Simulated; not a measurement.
`[OH][Ti]([OH])([OH])[SH]` + `CC1=CC(C)=[O+][Sn-]([Cl])[O]1` → `CC1=CC(C)=[O+][Ti-]([OH])([OH])([OH])[O]1` + `[SH][Sn][Cl]`  (redistribution)

Gas-phase electronic energies from the program, PBE0-D4/def2-TZVP geometries. CBS: MP2 limit from def2 TZ/QZ plus the TZ coupled-cluster correction, frozen cores. Functionals use def2-TZVPP. def2 core potentials past Kr. For Sn, Ti outer-core shells are correlated without core-valence functions, which leaves a few kJ/mol of doubt a bond. Scalar relativity is left out up to krypton. One conformer a species, not always the lowest.

CCSD(T)/CBS gives -0.13 eV.

(1) Another level gave -0.16 eV. Which?
A. LDA (SPW92)/def2-TZVPP
B. r2SCAN0-D4/def2-TZVPP
C. LC-ωPBE/def2-TZVPP
D. B2PLYP/def2-TZVPP

Largest T1 diagnostic among the species: 0.025, so the coupled-cluster value is less sure than usual.

Results:

(1) B. r2SCAN0-D4 -0.16, B2PLYP -0.10, LDA (SPW92) -0.20, LC-ωPBE -0.04 eV.

At CCSD(T), def2-SVP lies −0.18 eV from the extrapolated value and def2-TZVPP −0.05 eV. Leaving LDA and LC-ωPBE aside and taking each functional with its dispersion term where it has one, the values, not all of them listed here, spread over 0.09 eV, from r2SCAN0-D4 to ωB97X-V. LDA lies −0.05 eV from PBE without D4.

CCSD(T)/CBS has its own doubt, a few kJ/mol and more with outer-core shells, so smaller differences from it don't rank the levels.

Wall times of runs on species here (4 to 21 atoms): PBE0-D4/def2-TZVPP single point (4 runs), 2.3 to 6.5 s each on 2 to 5 threads, plus one NVIDIA H100 GPU for 2 of the runs; PBE0-D4/def2-TZVP vibrational analysis (2 runs), 48 s to 2.9 min each on 2 to 4 threads. They ran on AMD EPYC 7R13 or Arm Neoverse V1 (where recorded). Some hosts and some GPUs were shared, and the program was a development build.
